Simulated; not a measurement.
Start from `N[Si](N)(F)CF` and change one atom or group to get `CC[Si](N)(N)F`.

PBE0-D4/def2-TZVP geometries, multiplicity 1. Each molecule was computed in one conformer, which needn't be the lowest.

```csv
property,`N[Si](N)(F)CF`
size of the dipole moment (ωB97M-V/def2-TZVPP) / D,2.70
size of the dipole moment (B3LYP/def2-TZVPP) / D,2.72
size of the dipole moment (PBE/def2-TZVPP) / D,2.62
HOMO energy (B3LYP/def2-TZVPP) / eV,-7.43
HOMO energy (PBE/def2-TZVPP) / eV,-6.17
HOMO energy (PBE0/def2-TZVPP) / eV,-7.65
```

(1) Give the same properties after the change, and the shifts. (Estimate.)

Answers

(1) The program gave:
```tsv
property	`CC[Si](N)(N)F`	shift
size of the dipole moment (ωB97M-V/def2-TZVPP) / D	1.73	-0.97
size of the dipole moment (B3LYP/def2-TZVPP) / D	1.74	-0.98
size of the dipole moment (PBE/def2-TZVPP) / D	1.71	-0.91
HOMO energy (B3LYP/def2-TZVPP) / eV	-7.12	0.31
HOMO energy (PBE/def2-TZVPP) / eV	-5.92	0.25
HOMO energy (PBE0/def2-TZVPP) / eV	-7.35	0.30
```

With PBE0 the HOMO rises by 0.30 eV and the LUMO falls by 0.08 eV, so the gap narrows by about 0.38 eV. PBE moves the HOMO by 0.25 eV and ωB97M-V by 0.31 eV. Dipoles are sizes alone; their direction can turn.

B3LYP here is the variant with VWN-RPA as its local correlation; programs differ in this.

Positive LUMOs are unbound, so they and the gaps depend on the basis.

Wall-clock times of runs on species here (12 to 15 atoms): PBE0-D4/def2-TZVPP single point (2 runs), 4 to 14 s each on 2 to 4 threads, plus one NVIDIA H100 GPU for one of the runs; PBE0-D4/def2-TZVP vibrational analysis, 5.9 min on 4 threads. They ran on various AMD EPYC, Arm Neoverse and Intel Xeon processors. The hosts and some GPUs were shared, and the program was a development build.
